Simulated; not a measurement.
All numbers were calculated with an electronic-structure code.

CH5ClGeO2 (`[CH3][Ge]([OH])([OH])[Cl]`) at its PBE0-D4/def2-TZVP geometry, where that method's forces vanish. Total charge 0; spin multiplicity 1.

```json
{"atom": "C1", "x (Å)": "-1.430", "y (Å)": "0.426", "z (Å)": "-0.319"}
{"atom": "Ge2", "x (Å)": "0.331", "y (Å)": "-0.225", "z (Å)": "0.080"}
{"atom": "O3", "x (Å)": "1.179", "y (Å)": "-0.476", "z (Å)": "-1.440"}
{"atom": "O4", "x (Å)": "1.293", "y (Å)": "0.868", "z (Å)": "1.081"}
{"atom": "Cl5", "x (Å)": "0.260", "y (Å)": "-2.084", "z (Å)": "1.185"}
{"atom": "H6", "x (Å)": "-1.922", "y (Å)": "-0.261", "z (Å)": "-1.007"}
{"atom": "H7", "x (Å)": "-2.012", "y (Å)": "0.503", "z (Å)": "0.599"}
{"atom": "H8", "x (Å)": "-1.347", "y (Å)": "1.409", "z (Å)": "-0.783"}
{"atom": "H9", "x (Å)": "2.120", "y (Å)": "-0.632", "z (Å)": "-1.321"}
{"atom": "H10", "x (Å)": "1.530", "y (Å)": "0.472", "z (Å)": "1.924"}
```

Task: For each bond, give half the difference of the two atoms' forces along it (eV/Å; positive pushes the atoms apart) under PBE-D4, r2SCAN-D4, B3LYP-D4, ωB97M-V in def2-TZVPP. (Estimate.)

Result: The calculation gave: 
| bond | length (Å) | PBE-D4 | r2SCAN-D4 | B3LYP-D4 | ωB97M-V |
| --- | --- | --- | --- | --- | --- |
| C1–Ge2 | 1.920 | -0.05 | 0.00 | 0.06 | -0.05 |
| C1–H6 | 1.090 | 0.08 | -0.02 | -0.07 | -0.04 |
| C1–H7 | 1.089 | 0.10 | -0.01 | -0.07 | -0.04 |
| C1–H8 | 1.090 | 0.08 | -0.02 | -0.08 | -0.05 |
| Ge2–O3 | 1.758 | 0.36 | 0.06 | 0.17 | 0.06 |
| Ge2–O4 | 1.767 | 0.33 | 0.05 | 0.18 | 0.05 |
| Ge2–Cl5 | 2.164 | 0.11 | 0.02 | 0.17 | -0.01 |
| O3–H9 | 0.961 | 0.36 | 0.05 | -0.04 | -0.06 |
| O4–H10 | 0.960 | 0.36 | 0.04 | -0.04 | -0.06 |

B3LYP here is the variant with VWN-RPA as its local correlation; programs differ in this.

Wall times of runs on this molecule (10 atoms): PBE-D4/def2-TZVPP single point, 3.5 s on 2 threads; PBE0-D4/def2-TZVPP single point, 5 s on 2 threads; r2SCAN-D4/def2-TZVPP single point, 7 s on 2 threads; B3LYP-D4/def2-TZVPP single point, 8 s on 2 threads; wB97M-V/def2-TZVPP single point, 17 s on 2 threads; PBE0-D4/def2-TZVP relaxation, 24 s on one NVIDIA H100 GPU, with 2 threads. The processor was AMD EPYC 7R13. The hosts and some GPUs were shared, so the times are rough. The program was a development build.
